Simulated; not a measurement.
Reactions of B$_{2}$H$_{4}$OS (`BB(O)S`).

Calculated with an electronic-structure code (gas phase, PBE0-D4/def2-TZVP geometries, no zero-point term in ΔE). CCSD(T)/CBS adds triple-zeta CCSD(T) − MP2 to the extrapolated MP2 energy (def2 sets, frozen cores). This one scheme is used for every species. For Ge outer-core shells are correlated without core-valence functions, which leaves a few kJ/mol of doubt a bond. Scalar relativity is left out up to krypton. Each species was taken in one conformer, which may not be the lowest.

(1) Order these by ΔE at CCSD(T)/CBS, lowest first. (Best estimate.)
A. `BB(O)S` + `C[SiH2][SiH2]S` → `BS[SiH2][SiH2]C` + `OBS`
B. `BB(O)S` + `[CH3][Zn][S][SiH3]` → `[BH2][Zn][S][SiH3]` + `CB(O)S`
C. `BB(O)S` + `C[Si](C)(F)S` → `B[Si](C)(C)F` + `OB(S)S`
D. `BB(O)S` + `[NH2][Ge][F]` → `BB(N)O` + `[F][Ge][SH]`
E. `BB(O)S` + `N[SiH]1CN1` → `BN[SiH]1CN1` + `OBS`

Largest T1 diagnostic: 0.015, for `[F][Ge][SH]`.

Answers

(1) E (-163.6 kJ/mol), A (-121.1 kJ/mol), D (-55.1 kJ/mol), B (-28.4 kJ/mol), C (+12.8 kJ/mol).

Wall times of runs on species here: PBE0-D4/def2-TZVP vibrational analysis (11 runs), 18 s to 3 min each. They ran on 2 to 4 threads of various AMD EPYC, Arm Neoverse and Intel Xeon processors (where recorded). Some shared hosts; development build.
